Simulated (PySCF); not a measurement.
## Vertical ionisation of several complexes

Computed with PySCF 2.14.0, PBE0, def2-SVP on the ligands and scalar-relativistic core potentials on the metal (def2; Stuttgart 1997 for actinides; CRENBL for Ra), no spin-orbit coupling, vacuum. One electron is taken off at the relaxed geometry; the lower of the one or two spin states computed is given. Charges are Mulliken's.

The compounds:

| compound | state | point group | M–first ligand (Å) |
| --- | --- | --- | --- |
| [Lu(H2CO)]3+ | singlet | C2v | 1.971 |
| [Lu(H2O)]3+ | singlet | C2v | 2.069 |
| [Cm(H2O)]3+ | octet | C2v | 2.222 |
| [Y(MeCN)]3+ | singlet | C3v | 2.093 |
| [Bi(NH3)]3+ | singlet | C3v | 2.318 |
| [Lr(PH3)]3+ | singlet | C3v | 2.864 |

Order them by vertical ionisation energy, lowest first.
A. [Lr(PH3)]3+
B. [Lu(H2CO)]3+
C. [Lu(H2O)]3+
D. [Bi(NH3)]3+
E. [Cm(H2O)]3+
F. [Y(MeCN)]3+

F (26.79 eV), A (27.35 eV), B (28.67 eV), E (31.11 eV), D (31.86 eV), C (32.26 eV).

What are the other results?


```
    compound  ionisation energy (eV)  −ε(HOMO) (eV)  state after  change of charge on M (e)  spin on M after (e)
[Lu(H2CO)]3+                   28.67          25.90      doublet                       0.29                 0.02
 [Lu(H2O)]3+                   32.26          29.02      doublet                       0.28                 0.00
 [Cm(H2O)]3+                   31.11          28.05       septet                       0.33                 6.98
 [Y(MeCN)]3+                   26.79          24.46      doublet                       0.25                 0.00
 [Bi(NH3)]3+                   31.86          29.27      doublet                       0.48                 0.19
 [Lr(PH3)]3+                   27.35          25.04      doublet                       0.48                 0.24
```

One start shape was tried for each compound. Distances are means of the shortest metal–ligand contacts. Open shells may have lower solutions than those found. Ligands: MeCN acetonitrile.

Run times: 21 timed runs behind this (inputs of 4 to 7 atoms) took 1.1 s to 2.5 min of wall time each (median 13 s), on 2 to 4 threads of various Arm Neoverse and Intel Xeon processors. The hosts were shared, so the times are rough.
